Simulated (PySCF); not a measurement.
# Electronic structure of Rn⁺ (radon, charge +1) at the UHF level

Configuration: [Xe] 4f14 5d10 6s2 6p5, 2P determinant. Calculation: PySCF 2.14, in def2-SVP with the def2 core potential (60 electrons); a scalar-relativistic core potential.

| Item | Value |
| --- | --- |
| Total energy | -287.147464 hartree |
| One-electron energy | -490.8176 hartree |
| Hartree (Coulomb) energy | 222.9303 hartree |
| Exchange energy | -19.2602 hartree |
| ⟨S²⟩ | 0.7578 |
| ⟨L²⟩ | 2.035 |
| Sum of ⟨r⟩ | 33.32 bohr |
| Sum of ⟨r²⟩ | 58.92 bohr² |
| Traceless quadrupole moment −½Σ⟨3z² − r²⟩ along its main axis | 2.35 e·bohr² |
| Time after the integrals | 0.27 s of wall time on 1 thread of Neoverse-V1 (shared host) |

```json
{"shell": "5s α", "electrons": "1", "mean orbital energy (hartree)": "-8.67865", "spread (hartree)": "0", "rms radius, mean of both spins (bohr)": "0.829"}
{"shell": "5s β", "electrons": "1", "mean orbital energy (hartree)": "-8.66920", "spread (hartree)": "0", "rms radius, mean of both spins (bohr)": "0.829"}
{"shell": "5p α", "electrons": "3", "mean orbital energy (hartree)": "-5.88850", "spread (hartree)": "0.02572", "rms radius, mean of both spins (bohr)": "0.933"}
{"shell": "5p β", "electrons": "3", "mean orbital energy (hartree)": "-5.88071", "spread (hartree)": "0.00580", "rms radius, mean of both spins (bohr)": "0.933"}
{"shell": "5d α", "electrons": "5", "mean orbital energy (hartree)": "-2.43814", "spread (hartree)": "0.03070", "rms radius, mean of both spins (bohr)": "1.15"}
{"shell": "5d β", "electrons": "5", "mean orbital energy (hartree)": "-2.42991", "spread (hartree)": "0.01544", "rms radius, mean of both spins (bohr)": "1.15"}
{"shell": "6s α", "electrons": "1", "mean orbital energy (hartree)": "-1.42759", "spread (hartree)": "0", "rms radius, mean of both spins (bohr)": "2.00"}
{"shell": "6s β", "electrons": "1", "mean orbital energy (hartree)": "-1.33791", "spread (hartree)": "0", "rms radius, mean of both spins (bohr)": "2.00"}
{"shell": "6p α", "electrons": "3", "mean orbital energy (hartree)": "-0.75936", "spread (hartree)": "0.06055", "rms radius, mean of both spins (bohr)": "2.50"}
{"shell": "6p β", "electrons": "2", "mean orbital energy (hartree)": "-0.71903", "spread (hartree)": "0", "rms radius, mean of both spins (bohr)": "2.50"}
```

Energies and moments cover only the electrons outside the core potential. Spin-orbit coupling, absent here, splits the open shell strongly.
